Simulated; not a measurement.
Someone meant to run MP2/STO-3G on Cl₃Si, doublet, at a GFN2-xTB geometry.

The program was given this input:
Input:
```yaml
crystal:
  periodic: [false, false, false]
  atoms:
    - {symbol: Si, position_ang: [0.30534902, 0.30108305, 0.30322167]}
    - {symbol: Cl, position_ang: [-0.85134863, -0.87589088, 1.47732074]}
    - {symbol: Cl, position_ang: [1.47133362, -0.85554212, -0.88186222]}
    - {symbol: Cl, position_ang: [-0.87144888, 1.48348225, -0.84517049]}
basis:
  gaussian:
    orbitals: STO-3G
magnetization: {spin_polarized: true, initial_magnetization: 1}
correlation: {method: mp2, frozen_orbitals: {"Si": 0}}
```

It wrote (shortened):

```
Functional definition: HF
Error: "frozen_orbitals" has no count for Cl
```

Q: Why isn't this the intended calculation, and what should change?

A: frozen_orbitals names only one element. The program stops before any SCF cycle: `Error: "frozen_orbitals" has no count for Cl`. Mend: name every element, or drop it.
```diff
 magnetization: {spin_polarized: true, initial_magnetization: 1}
-correlation: {method: mp2, frozen_orbitals: {"Si": 0}}
+correlation: {method: mp2}
```
Without the key the default frozen core applies (20 orbitals, Si's core included), and the mended run converges to -1649.49680 Eh.
